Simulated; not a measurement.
Species: H3BSi, SMILES `B[SiH]` (charge 0, multiplicity 3).

Problem. Give a relaxed geometry from the program with PBE0-D3(BJ)/def2-TZVP.

Solution. One answer among several that fit: the end point of this relaxation (other conformers can exist; outside a Z-matrix the atoms follow the SMILES, hydrogens last).
Z-matrix (Å, degrees):
```
B
H 1 1.1919
H 1 1.1975 2 121.62
Si 1 1.9365 2 121.40 3 180.00
H 4 1.4981 1 122.71 2 -179.94
```
